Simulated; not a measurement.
Th VI, configuration [Hg] 6p5.

Method: non-relativistic Kohn-Sham, TPSS, spin-polarised, spherical densities, point nucleus; open shells are filled with parallel spins first (spin-orbit coupling, left out, can overturn this in heavy ions); meta-GGA in the generalised Kohn-Sham scheme; relativity is left out, which matters for an element this heavy; computed with a radial shooting solver on a logarithmic mesh with Libxc functionals.

Energy parts (Ry):
| part | energy |
|---|---|
| total | -48717.0510 |
| kinetic | 48707.2444 |
| electron-nucleus | -115255.6119 |
| Hartree | 18666.5041 |
| exchange-correlation | -835.1876 |

Orbitals (lengths in bohr, moments of r in powers of bohr; r(max) is where P^2 peaks):
orbital	occ.	eigenvalue (Ry)	r(max)
1s up	1	-7060.472	0.01116
1s down	1	-7060.469	0.01116
2s up	1	-1221.252	0.06039
2s down	1	-1221.251	0.06039
2p up	3	-1180.328	0.04676
2p down	3	-1180.326	0.04676
3s up	1	-307.9730	0.1634
3s down	1	-307.9715	0.1634
3p up	3	-288.1258	0.1532
3p down	3	-288.1237	0.1532
3d up	5	-251.1884	0.1197
3d down	5	-251.1863	0.1197
4s up	1	-79.38500	0.3576
4s down	1	-79.38261	0.3576
4p up	3	-70.30075	0.3546
4p down	3	-70.29789	0.3546
4d up	5	-53.44435	0.3427
4d down	5	-53.44099	0.3427
4f up	7	-30.23517	0.2931
4f down	7	-30.23137	0.2931
5s up	1	-20.09761	0.7430
5s down	1	-20.09016	0.7432
5p up	3	-16.65283	0.7675
5p down	3	-16.64536	0.7677
5d up	5	-10.67939	0.8296
5d down	5	-10.66874	0.8296
6s up	1	-5.91307	1.570
6s down	1	-5.84438	1.568
6p up	3	-4.86561	1.693
6p down	2	-4.79635	1.695

The highest occupied level is 6p down at -65.258 eV. Summed over all electrons, <r^2> = 45.63 bohr^2, which gives a Langevin (diamagnetic) susceptibility term of -36.1 x 10^-6 cm^3/mol. For comparison, the ionisation energy in NIST's Atomic Spectra Database is 69 eV (theoretical). In exact Kohn-Sham theory the highest level is minus the ionisation energy, but local and semilocal functionals leave it too shallow, through self-interaction and a potential that decays too fast; potentials with the right tail come closer. Spin moment in Bohr magnetons: 1. The electron density at the nucleus is 5.259e+05 e/bohr^3. The density falls to 0.001 e/bohr^3 at r = 3.44 bohr. Virial ratio -V/T = 2.00020.

Timing: the run behind this took 0.23 s of wall time on one thread (processor not recorded).
